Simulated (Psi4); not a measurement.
Input for Psi4:
```
memory 2 GB

molecule mol {
0 2
C    -1.561851    0.494542    0.032452
Si   -0.000348   -0.582102    0.136776
C     1.568961    0.455053   -0.127646
H    -1.642629    0.962311   -0.948089
H    -2.459033   -0.096468    0.189415
H    -1.554842    1.288253    0.774352
H    -0.062279   -1.713336   -0.795304
H     1.561054    0.921903   -1.111913
H     2.462319   -0.158542   -0.062244
H     1.657624    1.247734    0.610079
}

set {
  basis 6-31g**
  reference uks
}

energy('pbe0')
print_variables()
```

Q: What does this run give for the number of basis functions, total energy, dipole moment, nuclear repulsion energy, <S^2>?

A: 
| Quantity | Result |
|---|---|
| number of basis functions | 84 |
| total energy | -369.6456 Eh |
| dipole moment | 0.87 D |
| nuclear repulsion energy | 104.7860 Eh |
| <S^2> | 0.752 |

These values belong to the state on which the SCF converged, which isn't shown to be the lowest.
